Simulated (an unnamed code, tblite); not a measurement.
Removing and adding an electron: Pt(nbd)Cl2 (C7H8Cl2Pt). Charge 0, multiplicity 1. Geometry: PBE-D4/def2-SVP. The unnamed code, gas phase; energy differences of separate SCF runs; the oxidised species was run as a doublet alone; the reduced species was run as a doublet alone.

Cartesian coordinates in Å:
```
Pt 1.046 -1.033 -0.982
C 1.161 0.355 0.669
C 0.753 1.052 -0.497
C -0.795 1.020 -0.495
C -1.093 1.078 1.025
C -0.142 -0.095 1.374
C -0.625 -1.178 0.377
C -1.033 -0.481 -0.789
H 2.159 0.373 1.129
H 1.374 1.714 -1.117
H -1.301 1.737 -1.164
H -0.785 2.038 1.491
H -2.154 0.863 1.268
H -0.046 -0.407 2.428
H -0.862 -2.219 0.636
H -1.646 -0.878 -1.610
Cl 0.732 -3.052 -2.078
Cl 3.257 -0.885 -1.666
```

In the def2 sets Pt takes a core potential; there is no spin–orbit coupling. The xTB rows come from tblite.

```
              level  −HOMO (eV)  vertical IE (eV)  −LUMO (eV)  vertical EA (eV)  HOMO–LUMO gap (eV)  IE − EA (eV)                       remarks
           GFN2-xTB       10.23             12.74        7.93              5.60                2.30          7.14                             –
   PBE-D4/def2-TZVP        5.82              8.46        2.84              0.56                2.98          7.90  HOMO above zero (-1 doublet)
r2SCAN-D4/def2-TZVP        6.07              8.59        2.76              0.55                3.31          8.04  HOMO above zero (-1 doublet)
```

(1) Estimate the rows for GFN1-xTB, PBE0-D4/def2-TZVP.

## Answers

(1) 
```csv
level,−HOMO (eV),vertical IE (eV),−LUMO (eV),vertical EA (eV),HOMO–LUMO gap (eV),IE − EA (eV),remarks
GFN1-xTB,11.75,14.07,8.76,6.36,2.99,7.70,–
PBE0-D4/def2-TZVP,7.12,8.81,2.09,0.60,5.02,8.21,HOMO above zero (-1 doublet)
```

   A HOMO above zero means that the electron is unbound at that level or that self-interaction error raises the level; the energy of removing that electron tells which. Raw xTB energy differences between charge states are shifted by several eV; the methods need an empirical correction for them. Sets without diffuse functions give affinities that are too small.

Wall time of the runs with 18 atoms in the input: PBE-D4/def2-TZVP single point in the unnamed code (3 runs), 7.5 to 15 s each on 4 threads; r2SCAN-D4/def2-TZVP single point in the unnamed code (3 runs), 11 to 50 s each on 4 threads; PBE0-D4/def2-TZVP single point in the unnamed code (3 runs), 20 s to 2.1 min each on 4 threads. They ran on Intel Xeon 6975P-C. The times give a sense of scale, and aren't a controlled comparison. The hosts were shared, so the times are rough. The unnamed code was a development build.
